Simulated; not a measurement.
The numbers below are computed, except where a source is named.
The rubidium ion Rb+, 36 electrons, occupied as [Kr]. Code: a radial shooting solver on a logarithmic mesh with Libxc functionals. Model: scalar-relativistic Kohn-Sham, exchange-only B88, spin-polarised, spherical densities, point nucleus.

X-ray form factor f0, the Fourier transform of the density (f0(0) = 36):

sin(theta)/lambda (1/angstrom)  f0 (electrons)
0.05                                    35.431
0.1                                     33.882
0.15                                    31.731
0.2                                     29.388
0.25                                    27.147
0.3                                     25.150
0.4                                     21.914
0.5                                     19.359
0.6                                     17.132
0.8                                     13.256
1                                       10.276
1.25                                     7.892
1.5                                      6.568
2                                        5.190

Time and hardware: the calculation behind this took 0.18 s on one thread (processor not recorded).
